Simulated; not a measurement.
Reactions of C6H15In, SMILES `C[CH](C)[InH][CH](C)C`.

Isolated molecules relaxed with PBE0-D4/def2-TZVP; ΔE leaves out vibrations. CCSD(T)/CBS adds triple-zeta CCSD(T) − MP2 to the extrapolated MP2 energy (def2 sets, frozen cores). This one scheme is used for every species. DFT in def2-TZVPP. B3LYP here is the variant with VWN-RPA as its local correlation; programs differ in this. def2 core potentials past Kr. For Ga, Ge, In, Mg, Se outer-core shells are correlated without core-valence functions, which leaves a few kJ/mol of doubt a bond. Scalar relativity is left out up to krypton. One conformer a species, not always the lowest.

```csv
reaction,B3LYP-D4 (kJ/mol),HF/CBS(def2) (kJ/mol),CCSD(T)/CBS(def2) (kJ/mol)
`C[CH](C)[InH][CH](C)C` + `[OH][AlH2]` → `CC(C)[O][AlH2]` + `C[CH](C)[InH2]`,27,7,44
`C[CH](C)[InH][CH](C)C` + `OC(O)[SeH]` → `COC(O)[SeH]` + `C[CH2][InH][CH](C)C`,31,19,37
`C[CH](C)[InH][CH](C)C` + `[NH2][GeH2][OH]` → `C[NH][GeH2][OH]` + `C[CH2][InH][CH](C)C`,23,19,30
`C[CH](C)[InH][CH](C)C` + `O[SiH2][GeH3]` → `CO[SiH2][GeH3]` + `C[CH2][InH][CH](C)C`,39,33,51
`C[CH](C)[InH][CH](C)C` + `C[CH](C)[GaH][CH](C)C` → `C[CH](C)[InH2]` + `C[CH](C)[Ga]([CH](C)C)[CH](C)C`,-12,-5,-6
`C[CH](C)[InH][CH](C)C` + `CC(C)[O][InH][F]` → `C[CH](C)[In]([CH](C)C)[CH](C)C` + `[OH][InH][F]`,-24,-5,-34
`C[CH](C)[InH][CH](C)C` + `BNC(C)C` → `BN(C(C)C)C(C)C` + `C[CH](C)[InH2]`,22,26,27
`C[CH](C)[InH][CH](C)C` + `CBCC` → `C[CH2][InH][CH](C)C` + `CBC(C)C`,0,-3,1
`C[CH](C)[InH][CH](C)C` + `COC(=O)O` → `COC(=O)OC` + `C[CH2][InH][CH](C)C`,32,23,40
`C[CH](C)[InH][CH](C)C` + `C[N](C)[Mg][SH]` → `C[CH](C)[In]([CH](C)C)[N](C)C` + `[MgH][SH]`,17,37,17
```

Largest T1 diagnostic: 0.017, for `[OH][InH][F]`.

Wall-clock times of runs on species here (4 to 31 atoms): PBE0-D4/def2-TZVPP single point (25 runs), 0.7 to 16 s each on 2 to 11 threads, plus one NVIDIA H100 GPU for 8 of the runs; PBE0-D4/def2-TZVP vibrational analysis (15 runs), 12 s to 10 min each on 2 to 4 threads, plus one NVIDIA H100 GPU for one of the runs. They ran on various AMD EPYC, Arm Neoverse and Intel Xeon processors (where recorded). Some hosts and some GPUs were shared, and the program was a development build.
